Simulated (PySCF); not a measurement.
Geometries of 4 isomers of C7H5ClO, from PySCF, PBE0-D3(BJ)/def2-SVP geometry optimisation, gas phase. One conformer each, no zero-point energy, no frequencies.

Question: Which is lowest in electronic energy at this level?
A.
```xyz
14
angstrom
O      2.906    0.226   -0.293
C      2.062   -0.584   -0.005
C      0.613   -0.296    0.052
C      0.146    0.997   -0.220
C     -1.211    1.278   -0.177
C     -2.107    0.251    0.139
Cl    -3.799    0.593    0.190
C     -1.661   -1.042    0.414
C     -0.297   -1.308    0.369
H      2.335   -1.642    0.243
H      0.878    1.771   -0.465
H     -1.590    2.279   -0.385
H     -2.384   -1.823    0.657
H      0.068   -2.317    0.581
```
B.
```xyz
14
angstrom
O      2.338    2.882    0.179
C      1.698    1.846    0.141
C      0.234    1.899    0.147
C     -0.727    0.936    0.108
C     -0.598   -0.483    0.048
C      0.558   -1.206    0.018
C      1.904   -0.737    0.038
C      2.401    0.534    0.090
Cl     4.115    0.704    0.099
H     -0.103    2.939    0.192
H     -1.758    1.305    0.125
H     -1.534   -1.047    0.024
H      0.457   -2.294   -0.028
H      2.667   -1.520    0.007
```
C.
```xyz
14
angstrom
O      2.875   -1.036   -0.810
C      2.303   -0.104   -0.350
Cl     3.230    1.356    0.120
C      0.842   -0.018   -0.117
C      0.204    1.111    0.408
C     -1.176    1.106    0.586
C     -1.922   -0.022    0.245
C     -1.289   -1.152   -0.276
C      0.089   -1.152   -0.458
H      0.796    1.988    0.672
H     -1.673    1.989    0.994
H     -3.005   -0.022    0.387
H     -1.873   -2.035   -0.543
H      0.607   -2.022   -0.865
```
D.
```xyz
14
angstrom
O      2.836   -0.355   -0.104
C      1.899   -1.078    0.120
C      0.481   -0.652    0.067
C      0.156    0.670   -0.260
C     -1.177    1.058   -0.306
C     -2.190    0.138   -0.030
C     -1.858   -1.177    0.295
Cl    -3.112   -2.319    0.640
C     -0.526   -1.580    0.345
H      2.051   -2.154    0.392
H      0.969    1.368   -0.471
H     -1.443    2.086   -0.559
H     -3.241    0.432   -0.063
H     -0.275   -2.613    0.600
```

Answer: C. That is `O=C(Cl)c1ccccc1`, 11.0 kcal/mol below the next.

```tsv
SMILES	atoms numbered as above	E (Eh)	relative (kcal/mol)	relative (kJ/mol)	dipole (D)
O=C(Cl)c1ccccc1	[O:1]=[C:2]([Cl:3])[c:4]1[cH:5][cH:6][cH:7][cH:8][cH:9]1	-804.26167	0.0	0.0	3.66
O=Cc1ccc(Cl)cc1	[O:1]=[CH:2][c:3]1[cH:4][cH:5][c:6]([Cl:7])[cH:8][cH:9]1	-804.24409	11.0	46.1	2.11
O=Cc1cccc(Cl)c1	[O:1]=[CH:2][c:3]1[cH:4][cH:5][cH:6][c:7]([Cl:8])[cH:9]1	-804.24306	11.7	48.9	1.87
O=c1cccccc1Cl	[O:1]=[c:2]1[cH:3][cH:4][cH:5][cH:6][cH:7][c:8]1[Cl:9]	-804.20352	36.5	152.7	4.84
```

Time and hardware: 4 timed runs behind this (PBE0-D3(BJ)/def2-SVP geometry optimisation; inputs of 14 atoms) took 46 s to 2.7 min of wall time each, on one thread of AMD EPYC 7R43 or Arm Neoverse V1 (where recorded). Some hosts were shared, so the times are rough.
